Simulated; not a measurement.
Reaction (ligand exchange at the Si–Cl bond): `OC[SiH2]Cl` + `O=CO` → `O=CO[SiH2]CO` + HCl

Computed with an electronic-structure code on PBE0-D4/def2-TZVP structures; ΔE is electronic, products minus reactants. CCSD(T)/CBS adds triple-zeta CCSD(T) − MP2 to the extrapolated MP2 energy (def2 sets, frozen cores). This one scheme is used for every species. Functionals use def2-TZVPP. B3LYP here is the variant with VWN-RPA as its local correlation; programs differ in this. One conformer a species, not always the lowest.

```json
{"level": "ωB97M-V", "ΔE (kJ/mol)": "17.4", "difference from CCSD(T)/CBS": "3.6"}
{"level": "B2PLYP", "ΔE (kJ/mol)": "16.0", "difference from CCSD(T)/CBS": "2.2"}
{"level": "PBE", "ΔE (kJ/mol)": "30.4", "difference from CCSD(T)/CBS": "16.6"}
{"level": "r2SCAN", "ΔE (kJ/mol)": "22.9", "difference from CCSD(T)/CBS": "9.1"}
{"level": "B3LYP", "ΔE (kJ/mol)": "18.9", "difference from CCSD(T)/CBS": "5.1"}
{"level": "CCSD/def2-TZVPP", "ΔE (kJ/mol)": "10.0", "difference from CCSD(T)/CBS": "-3.8"}
{"level": "HF/def2-QZVPP", "ΔE (kJ/mol)": "9.2", "difference from CCSD(T)/CBS": "-4.6"}
{"level": "MP2/def2-QZVPP", "ΔE (kJ/mol)": "15.7", "difference from CCSD(T)/CBS": "1.9"}
{"level": "HF/CBS(def2)", "ΔE (kJ/mol)": "9.1", "difference from CCSD(T)/CBS": "-4.7"}
{"level": "CCSD/CBS(def2)", "ΔE (kJ/mol)": "13.0", "difference from CCSD(T)/CBS": "-0.8"}
{"level": "CCSD(T)/CBS", "ΔE (kJ/mol)": "13.8", "difference from CCSD(T)/CBS": "0"}
```

Largest T1 diagnostic among the species: 0.016.

From PBE to PBE0 (25 % exact exchange), in def2-TZVPP and without D4, ΔE moves by −3.2 kJ/mol. The D4 term adds −3.1 kJ/mol with B3LYP and −2.0 kJ/mol with PBE0; it sums over pairs of atoms, weighted by their polarisabilities, and B3LYP, whose exchange is more repulsive, gets the larger term.

CCSD(T)/CBS has its own doubt, a few kJ/mol and more with outer-core shells, so smaller differences from it don't rank the levels.

Wall times of runs on species here (2 to 12 atoms): PBE0-D4/def2-TZVPP single point (4 runs), 0.2 to 4 s each on 2 to 4 threads; wB97M-V/def2-TZVPP single point (4 runs), 0.8 to 16 s each on 2 to 4 threads; PBE0-D4/def2-TZVP vibrational analysis (3 runs), 1.5 s to 2.5 min each on 2 threads; CCSD(T)/def2-QZVPP single point (2 runs), 0.95 s to 8 min each on 2 threads. They ran on various AMD EPYC and Arm Neoverse processors (where recorded). Some hosts were shared, so the times are rough. The program was a development build.
